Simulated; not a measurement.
Program: an electronic-structure code. Geometries: PBE0-D4/def2-TZVP. ΔE: electronic, gas phase. CBS: MP2 limit from def2 TZ/QZ plus the TZ coupled-cluster correction, frozen cores. DFT in def2-TZVPP. B3LYP here is the variant with VWN-RPA as its local correlation; programs differ in this. For Ge outer-core shells are correlated without core-valence functions, which leaves a few kJ/mol of doubt a bond. Scalar relativity is left out up to krypton. Each species was taken in one conformer, which may not be the lowest.

Consider the redistribution: `CO[SiH](C#N)OC` + `[CH3][GeH]([SiH3])[Cl]` → `CO[SiH](Cl)C#N` + `C[O][GeH]([CH3])[SiH3]`.

```json
{"level": "PBE-D4", "ΔE (kJ/mol)": "49.5", "difference from CCSD(T)/CBS": "-6.5"}
{"level": "r2SCAN-D4", "ΔE (kJ/mol)": "56.2", "difference from CCSD(T)/CBS": "0.2"}
{"level": "PBE0-D4", "ΔE (kJ/mol)": "56.4", "difference from CCSD(T)/CBS": "0.4"}
{"level": "B3LYP-D4", "ΔE (kJ/mol)": "58.9", "difference from CCSD(T)/CBS": "2.9"}
{"level": "ωB97X-V", "ΔE (kJ/mol)": "56.9", "difference from CCSD(T)/CBS": "0.9"}
{"level": "ωB97M-V", "ΔE (kJ/mol)": "58.5", "difference from CCSD(T)/CBS": "2.5"}
{"level": "B2PLYP", "ΔE (kJ/mol)": "58.6", "difference from CCSD(T)/CBS": "2.6"}
{"level": "PBE", "ΔE (kJ/mol)": "50.8", "difference from CCSD(T)/CBS": "-5.2"}
{"level": "r2SCAN", "ΔE (kJ/mol)": "56.5", "difference from CCSD(T)/CBS": "0.5"}
{"level": "PBE0", "ΔE (kJ/mol)": "57.5", "difference from CCSD(T)/CBS": "1.5"}
{"level": "B3LYP", "ΔE (kJ/mol)": "61.1", "difference from CCSD(T)/CBS": "5.1"}
{"level": "HF/def2-TZVPP", "ΔE (kJ/mol)": "75.4", "difference from CCSD(T)/CBS": "19.4"}
{"level": "MP2/def2-TZVPP", "ΔE (kJ/mol)": "54.6", "difference from CCSD(T)/CBS": "-1.4"}
{"level": "SCS-MP2/def2-TZVPP", "ΔE (kJ/mol)": "56.5", "difference from CCSD(T)/CBS": "0.5"}
{"level": "CCSD/def2-TZVPP", "ΔE (kJ/mol)": "59.0", "difference from CCSD(T)/CBS": "3.0"}
{"level": "CCSD(T)/def2-TZVPP", "ΔE (kJ/mol)": "55.6", "difference from CCSD(T)/CBS": "-0.4"}
{"level": "HF/def2-QZVPP", "ΔE (kJ/mol)": "76.4", "difference from CCSD(T)/CBS": "20.4"}
{"level": "MP2/def2-QZVPP", "ΔE (kJ/mol)": "55.2", "difference from CCSD(T)/CBS": "-0.8"}
{"level": "SCS-MP2/def2-QZVPP", "ΔE (kJ/mol)": "57.1", "difference from CCSD(T)/CBS": "1.1"}
{"level": "HF/CBS(def2)", "ΔE (kJ/mol)": "76.5", "difference from CCSD(T)/CBS": "20.5"}
{"level": "MP2/CBS(def2)", "ΔE (kJ/mol)": "55.0", "difference from CCSD(T)/CBS": "-1.0"}
{"level": "CCSD/CBS(def2)", "ΔE (kJ/mol)": "59.5", "difference from CCSD(T)/CBS": "3.5"}
{"level": "CCSD(T)/CBS", "ΔE (kJ/mol)": "56.0", "difference from CCSD(T)/CBS": "0"}
```

Largest T1 diagnostic among the species: 0.012.

From PBE to PBE0 (25 % exact exchange), in def2-TZVPP and without D4, ΔE moves by +6.7 kJ/mol. In def2-TZVPP, CCSD(T) changes the Hartree–Fock value by −19.8 kJ/mol (the triples alone add −3.4 kJ/mol) and MP2 changes it by −20.8 kJ/mol.

CCSD(T)/CBS has its own doubt, a few kJ/mol and more with outer-core shells, so smaller differences from it don't rank the levels.

Wall times of runs on species here (10 to 15 atoms): PBE-D4/def2-TZVPP single point (4 runs), 2.9 to 8 s each on 2 to 4 threads, plus one NVIDIA H100 GPU for one of the runs; r2SCAN-D4/def2-TZVPP single point (4 runs), 3.7 to 18 s each on 2 to 4 threads, plus one NVIDIA H100 GPU for one of the runs; wB97X-V/def2-TZVPP single point (4 runs), 3.1 to 27 s each on 2 to 4 threads, plus one NVIDIA H100 GPU for one of the runs; wB97M-V/def2-TZVPP single point (4 runs), 3.8 to 39 s each on 2 to 4 threads, plus one NVIDIA H100 GPU for one of the runs; PBE0-D4/def2-TZVP relaxation (4 runs), 18 to 60 s each on 2 to 4 threads, plus one NVIDIA H100 GPU for 2 of the runs; PBE0-D4/def2-TZVP vibrational analysis (3 runs), 3 to 4.6 min each on 2 to 4 threads, plus one NVIDIA H100 GPU for one of the runs. They ran on AMD EPYC 7R13 or Arm Neoverse V1 (where recorded). Some hosts and some GPUs were shared, and the program was a development build.
